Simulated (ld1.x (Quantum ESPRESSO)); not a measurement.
## Pseudopotential generation for Zr: ultrasoft, PBE, scalar-relativistic.

ld1.x (Quantum ESPRESSO) 7.5 was run on this input:

```
&input
   title='Zr', zed=40., rel=1, dft='PBE', iswitch=3,
   config='[Kr] 4d2 5s1.5 5p0',
   nld=3, rlderiv=3.40, eminld=-6.0, emaxld=5.0, deld=0.02
 /
 &inputp
   pseudotype=3, tm=.true., lloc=-1, rcloc=1.90,
   nlcc=.false.,
   which_augfun='PSQ', rmatch_augfun=2.05,
   file_pseudopw='Zr.UPF', file_wfcaegen='ae.wfc', file_wfcncgen='nc.wfc', file_beta='beta', file_chi='chi', file_wfcusgen='us.wfc'
 /
6
4S  1  0   2.00   0.00  1.80  2.35  0.0
5S  2  0   1.50   0.00  1.80  2.35  0.0
4P  2  1   6.00   0.00  1.80  2.00  0.0
5P  3  1   0.00   0.00  1.80  2.00  0.0
4D  3  2   2.00   0.00  2.30  3.15  0.0
4D  3  2   0.00   4.70  2.30  3.15  0.0
 &test
   configts(1)='4s2 4p6 4d2 5s1.5 5p0'
 /
```

Command:

```bash
ld1.x < Zr.in > Zr.out
```

Output (shortened: banner, matrices, multipoles, cross overlaps and the repeated all-electron block are left out):

```
Program LD1 v.7.5
     --------------------------- All-electron run ----------------------------

     Zr
     scalar relativistic calculation

     atomic number is 40.00
     dft =PBE   lsd =0 sic =0 latt =0  beta=0.20 tr2=1.0E-14
     Exchange-correlation= PBE
                           (   1   4   3   4   0   0   0)
     mesh =1225 r(mesh) = 100.59681 a.u. xmin = -7.00 dx = 0.01250
     1 Ry =  13.60569312 eV, c = 137.03599908

     n l     nl                  e(Ry)          e(Ha)          e(eV)
     1 0     1S 1( 2.00)     -1310.3594      -655.1797    -17828.3478
     2 0     2S 1( 2.00)      -181.7638       -90.8819     -2473.0220
     2 1     2P 1( 6.00)      -162.1112       -81.0556     -2205.6347
     3 0     3S 1( 2.00)       -29.9839       -14.9919      -407.9511
     3 1     3P 1( 6.00)       -23.5812       -11.7906      -320.8380
     4 0     4S 1( 2.00)        -4.2399        -2.1200       -57.6869
     4 1     4P 1( 6.00)        -2.6202        -1.3101       -35.6495
     3 2     3D 1(10.00)       -13.0744        -6.5372      -177.8858
     4 2     4D 1( 2.00)        -0.4896        -0.2448        -6.6613
     5 0     5S 1( 1.50)        -0.5227        -0.2613        -7.1115
     5 1     5P 1( 0.00)        -0.2773        -0.1387        -3.7729

     final scf error:  1.4E-15 reached in  24 iterations

     Etot =   -7196.855127 Ry,   -3598.427563 Ha,  -97918.202303 eV

     Ekin =    7399.977113 Ry,    3699.988557 Ha,  100681.817719 eV
     Encl =  -17319.908964 Ry,   -8659.954482 Ha, -235649.366282 eV
     Eh   =    2950.710602 Ry,    1475.355301 Ha,   40146.462941 eV
     Exc  =    -227.633877 Ry,    -113.816939 Ha,   -3097.116680 eV

     normalization and overlap integrals

     s(1S/1S) =  1.000000  <r> =   0.0371  <r2> =    0.0019  r(max) =   0.0241
     s(2S/2S) =  1.000000  <r> =   0.1626  <r2> =    0.0312  r(max) =   0.1368
     s(2P/2P) =  1.000000  <r> =   0.1417  <r2> =    0.0245  r(max) =   0.1093
     s(3S/3S) =  1.000000  <r> =   0.4585  <r2> =    0.2410  r(max) =   0.4060
     s(3P/3P) =  1.000000  <r> =   0.4621  <r2> =    0.2489  r(max) =   0.4010
     s(4S/4S) =  1.000000  <r> =   1.2131  <r2> =    1.6692  r(max) =   1.0764
     s(4P/4P) =  1.000000  <r> =   1.3685  <r2> =    2.1503  r(max) =   1.1748
     s(3D/3D) =  1.000000  <r> =   0.4525  <r2> =    0.2477  r(max) =   0.3495
     s(4D/4D) =  1.000000  <r> =   2.2120  <r2> =    6.0308  r(max) =   1.5859
     s(5S/5S) =  1.000000  <r> =   3.5656  <r2> =   14.4221  r(max) =   3.0760
     s(5P/5P) =  1.000000  <r> =   4.6244  <r2> =   24.4271  r(max) =   3.9006

     ------------------------ End of All-electron run ------------------------

     --------------------- Generating US pseudopotential ---------------------

      Generating local potential from pseudized AE potential:
      Matching radius rcloc =   1.9000

      Local pseudo, rcloc= 1.889 Estimated cut-off energy=     6.88 Ry
      Wfc-us  4S rcutus= 2.366  Estimated cut-off energy=    10.26 Ry
      Wfc-us  5S rcutus= 2.366  Estimated cut-off energy=    21.05 Ry
      Wfc-us  4P rcutus= 1.986  Estimated cut-off energy=    21.22 Ry
      Wfc-us  5P rcutus= 1.986  Estimated cut-off energy=    38.11 Ry
      Wfc-us  4D rcutus= 3.115  Estimated cut-off energy=    12.07 Ry
      Wfc-us  4D rcutus= 3.115  Estimated cut-off energy=    19.26 Ry

     Q pseudized with Bessel functions
     Expected ecutrho=     117.3296 due to l1=  2   l2=  2

     ------------------- End of pseudopotential generation -------------------

     Computing logarithmic derivative in   3.42085
     Computing logarithmic derivative in   3.42085
     Computing the partial wave expansion
     R is outside the sphere for l=    0 j= 0.00
     R is outside the sphere for l=    0 j= 0.00
     R is outside the sphere for l=    1 j= 0.00
     R is outside the sphere for l=    1 j= 0.00
     R is outside the sphere for l=    2 j= 0.00
     R is outside the sphere for l=    2 j= 0.00

     ---------------------- Testing the pseudopotential ----------------------

     Zr
     scalar relativistic calculation

     atomic number is 40.00   valence charge is 12.00
     dft =PBE   lsd =0 sic =0 latt =0  beta=0.20 tr2=1.0E-14
     mesh =1225 r(mesh) = 100.59681 xmin = -7.00 dx = 0.01250

     n l     nl             e AE (Ry)        e PS (Ry)    De AE-PS (Ry)
     1 0     4S   1( 2.00)       -4.23991       -4.23988       -0.00003
     2 1     4P   1( 6.00)       -2.62019       -2.62017       -0.00002
     3 2     4D   1( 2.00)       -0.48960       -0.48958       -0.00001
     2 0     5S   1( 1.50)       -0.52268       -0.52268       -0.00000
     3 1     5P   1( 0.00)       -0.27730       -0.27730       -0.00001

     eps = 1.1E-15  iter =  6

     Etot =   -7196.855127 Ry,   -3598.427563 Ha,  -97918.202303 eV
     Etotps =   -94.003789 Ry,     -47.001895 Ha,   -1278.986712 eV

     Ekin =      27.505171 Ry,      13.752586 Ha,     374.226917 eV
     Encl =    -185.813763 Ry,     -92.906881 Ha,   -2528.125032 eV
     Ehrt =      71.356081 Ry,      35.678041 Ha,     970.848942 eV
     Ecxc =     -11.096843 Ry,      -5.548422 Ha,    -150.980243 eV
     Epseu=       4.045564 Ry,       2.022782 Ha,      55.042703 eV

     ---------------------- End of pseudopotential test ----------------------
```

The ghost test of this file was not conclusive. Its overlap operator is not positive definite in a basis up to 400 Ry (lowest eigenvalue p -0.18), so the file is unfit for use: the generalised eigenproblem breaks down once the basis is large enough, and its test numbers describe a broken file.

Generation and configuration tests took about 1.9 s on one core of a shared server CPU.
